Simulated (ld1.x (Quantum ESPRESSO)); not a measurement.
## Pd PAW: all-electron and pseudo phase curves

* Element: Pd (Z = 46)
* Generator: ld1.x (Quantum ESPRESSO) 7.5
* Type: PAW
* Functional: BLYP
* Relativity: scalar-relativistic
* Frozen core: [Ar] 3d10
* Valence charge: 18
* Reference configuration: 4s2 4p6 4d8 5s0 5p0 (charge +2)
* Partial waves: 4s (bound): rcut 1.65, rcutus 1.75 bohr; 5s (bound, empty): rcut 1.65, rcutus 1.75 bohr; 4p (bound): rcut 1.75, rcutus 2.05 bohr; 5p (bound, empty): rcut 1.75, rcutus 2.05 bohr; 4d (bound): rcut 0.90, rcutus 1.20 bohr; 4d channel at 1 Ry: rcut 0.90, rcutus 1.20 bohr
* Local potential: all-electron potential smoothed inside 1.15 bohr (lloc = -1)
* Core correction: a·sin(br)/r model core, default radius (core density twice the valence density)
* Augmentation charge: BESSEL, radius 0.65 bohr

The phase is arctan(r·u′/u) with u = r·R(r), unwrapped; energies in Ry, scanned from -10 to 5 Ry. A pole is an energy at which the radial function vanishes at the test radius. The pseudo phase is shifted by a multiple of π to meet the all-electron one at the reference energy, and phase errors are pseudo minus all-electron; the curves can meet again beyond the range given. Levels narrower than the energy grid can be missing from the lists of poles.

Q: For each channel, where are the poles, and over which energies does the pseudopotential scatter like the atom?

A:

| channel | radius (bohr) | reference energy (Ry) | poles, all-electron | poles, pseudo | unbroken range about the reference energy with phases within 0.05 rad | phase error 1 Ry above the reference energy (rad) |
| --- | --- | --- | --- | --- | --- | --- |
| s | 2.26 | -1.50 | -8.07, 2.22 | -8.07, 1.99 | below 3.4 | -0.003 |
| p | 2.26 | -1.05 | -5.48, 3.80 | -5.48, 3.10 | below 3.4 | -0.015 |
| d | 2.26 | -2.00 | -1.53 | -1.53 | the whole range | +0.000 |

Phases in the p channel:

| E (Ry) | all-electron | pseudo |
| --- | --- | --- |
| -10.00 | 1.410 | 1.410 |
| -9.52 | 1.405 | 1.404 |
| -9.04 | 1.398 | 1.397 |
| -8.56 | 1.391 | 1.390 |
| -8.08 | 1.382 | 1.381 |
| -7.60 | 1.371 | 1.370 |
| -7.12 | 1.356 | 1.355 |
| -6.64 | 1.332 | 1.331 |
| -6.16 | 1.278 | 1.277 |
| -5.68 | -0.127 | -0.132 |
| -5.20 | -1.707 | -1.707 |
| -4.72 | -1.768 | -1.769 |
| -4.24 | -1.802 | -1.803 |
| -3.76 | -1.833 | -1.834 |
| -3.28 | -1.868 | -1.869 |
| -2.80 | -1.911 | -1.913 |
| -2.32 | -1.971 | -1.972 |
| -1.84 | -2.060 | -2.061 |
| -1.36 | -2.209 | -2.210 |
| -0.88 | -2.494 | -2.494 |
| -0.40 | -3.059 | -3.065 |
| 0.08 | -3.759 | -3.776 |
| 0.56 | -4.173 | -4.193 |
| 1.04 | -4.379 | -4.401 |
| 1.52 | -4.495 | -4.519 |
| 2.00 | -4.569 | -4.596 |
| 2.48 | -4.620 | -4.653 |
| 2.96 | -4.660 | -4.700 |
| 3.44 | -4.692 | -4.744 |
| 3.92 | -4.719 | -4.789 |
| 4.40 | -4.744 | -4.845 |
| 4.88 | -4.767 | -4.929 |

Run time: the run behind this took 1.9 s on one thread (processor not recorded).
